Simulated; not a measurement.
Ideal-gas functions of CH$_{3}$NOSi (`O=C1N[SiH2]1`) at 400 K and 1 bar, from a frequency run at PBE0-D4/def2-TZVP.

Molar mass 73.13 g/mol, point group Cs (symmetry number 1), electronic degeneracy 1, moments of inertia 27.608, 109.957, 131.559 u Å². Harmonic wavenumbers (cm⁻¹, unscaled): 266, 407, 574, 584, 632, 650, 714, 773, 966, 1129, 1179, 1897, 2226, 2243, 3550.

Use S(trans) = R[1.5 ln M + 2.5 ln T − 1.1517]; rotational temperatures θ = 24.2544 K / I; S(rot) = R[ln(√π/σ · √(T³/θAθBθC)) + 1.5]; for each mode x = 1.438777 ν̃/T, S = R[x/(eˣ − 1) − ln(1 − e⁻ˣ)] and H = RT x/(eˣ − 1); 1 cm⁻¹ = 0.0119627 kJ/mol; R = 8.31446 J/(mol·K).

By hand: the entropy, in J/(mol·K).

Translation 168.5. Rotation: θ = 0.8785, 0.2206, 0.1844 K, giving 105.8. Vibration, mode by mode: 8.99, 5.85, 3.62, 3.52, 3.07, 2.92, 2.44, 2.06, 1.18, 0.74, 0.64, 0.07, 0.02, 0.02, 0.00, in all 35.2. Electronic 0.0. Sum 309.5 J/(mol·K).

By hand: H − E and G − E in kJ/mol, counted from the electronic energy.

Zero-point energy ½ × 17790 × 0.0119627 = 106.4; thermal vibration 9.3; translation, rotation and pV give 4 RT = 13.3. H − E = 129.0 kJ/mol, and G − E = 129.0 − 400 × 309.5/1000 = 5.2 kJ/mol.

Vibration gives 11 % of the entropy.

Wall-clock times of runs on this molecule (7 atoms): PBE0-D4/def2-TZVP relaxation, 21 s; PBE0-D4/def2-TZVP vibrational analysis, 60 s. They ran on 2 threads of Arm Neoverse V2. The hosts were shared, so the times are rough. The program was a development build.
